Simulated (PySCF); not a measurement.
# From a computed spectrum to the compound

A species of 5 atoms with charge 0 has these harmonic modes (PBE0, small Gaussian bases with core potentials, PySCF 2.14.0):

```
cm⁻¹  km/mol  symmetry
  86     4.5        a'
 160     1.8       a''
 235     9.4        a'
 379   318.0        a'
 641     2.7        a'
 739    23.9       a''
 968    60.5        a'
1269    38.7        a'
1947   440.9        a'
```

Problem. Which species is it, and in which structure?

Solution. Hg(CO3) (singlet):
```xyz
5

Hg    0.1374    0.0000   -0.6707
O     0.4915    0.0000    1.5060
O    -1.7771    0.0000    1.9177
C    -0.6338    0.0000    2.2647
O     0.0255    0.0000    3.3466
```
Ideal gas at 298.15 K and 1 bar: S = 335.7 J/(mol K), Cp = 72.8 J/(mol K), H − H(0 K) = 16.5 kJ/mol (rigid rotor, harmonic modes, spin degeneracy alone). 
 Other answers can fit too; this one was computed.

Cost: the PySCF run behind this (5 atoms in its input) took 39 s on 2 threads of Arm Neoverse V2. The host was shared with other jobs.
